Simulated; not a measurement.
`F[SiH](Cl)C[SiH3]` + H–F → `F[SiH](F)Cl` + `C[SiH3]`  (ligand exchange at the Si–C bond)

Gas-phase electronic energies from the program, PBE0-D4/def2-TZVP geometries. CCSD(T)/CBS adds triple-zeta CCSD(T) − MP2 to the extrapolated MP2 energy (def2 sets, frozen cores). This one scheme is used for every species. DFT in def2-TZVPP. B3LYP here is the variant with VWN-RPA as its local correlation; programs differ in this. Each species was taken in one conformer, which may not be the lowest.

```json
{"level": "PBE-D4", "ΔE (kJ/mol)": "-126.2", "difference from CCSD(T)/CBS": "7.0"}
{"level": "ωB97X-V", "ΔE (kJ/mol)": "-137.3", "difference from CCSD(T)/CBS": "-4.1"}
{"level": "ωB97M-V", "ΔE (kJ/mol)": "-136.7", "difference from CCSD(T)/CBS": "-3.5"}
{"level": "r2SCAN", "ΔE (kJ/mol)": "-142.7", "difference from CCSD(T)/CBS": "-9.5"}
{"level": "B3LYP", "ΔE (kJ/mol)": "-150.1", "difference from CCSD(T)/CBS": "-16.9"}
{"level": "SCS-MP2/def2-TZVPP", "ΔE (kJ/mol)": "-140.0", "difference from CCSD(T)/CBS": "-6.8"}
{"level": "CCSD(T)/def2-TZVPP", "ΔE (kJ/mol)": "-135.3", "difference from CCSD(T)/CBS": "-2.1"}
{"level": "HF/def2-QZVPP", "ΔE (kJ/mol)": "-163.9", "difference from CCSD(T)/CBS": "-30.7"}
{"level": "MP2/def2-QZVPP", "ΔE (kJ/mol)": "-133.0", "difference from CCSD(T)/CBS": "0.2"}
{"level": "SCS-MP2/def2-QZVPP", "ΔE (kJ/mol)": "-139.7", "difference from CCSD(T)/CBS": "-6.5"}
{"level": "CCSD(T)/CBS", "ΔE (kJ/mol)": "-133.2", "difference from CCSD(T)/CBS": "0"}
```

Largest T1 diagnostic among the species: 0.011.

The D4 term adds +11.5 kJ/mol with B3LYP and +6.6 kJ/mol with PBE0; it sums over pairs of atoms, weighted by their polarisabilities, and B3LYP, whose exchange is more repulsive, gets the larger term. In def2-TZVPP, CCSD(T) changes the Hartree–Fock value by +26.2 kJ/mol (the triples alone add +3.6 kJ/mol) and MP2 changes it by +28.1 kJ/mol.

CCSD(T)/CBS has its own doubt, a few kJ/mol and more with outer-core shells, so smaller differences from it don't rank the levels.

Wall-clock times of runs on species here (2 to 11 atoms): CCSD(T)/def2-QZVPP single point, 0.75 s on 2 threads; PBE0-D4/def2-TZVPP single point (4 runs), 0.15 to 4.2 s each on 2 to 4 threads; wB97X-V/def2-TZVPP single point (4 runs), 0.4 to 10 s each on 2 to 4 threads; wB97M-V/def2-TZVPP single point (4 runs), 0.55 to 15 s each on 2 to 4 threads; PBE0-D4/def2-TZVP relaxation (4 runs), 0.76 to 55 s each on 2 to 4 threads; MP2/def2-QZVPP single point (2 runs), 15 to 26 s each on 2 to 4 threads. They ran on Arm Neoverse V1 or Arm Neoverse V2 (where recorded). Some hosts were shared with other jobs. The program was a development build.
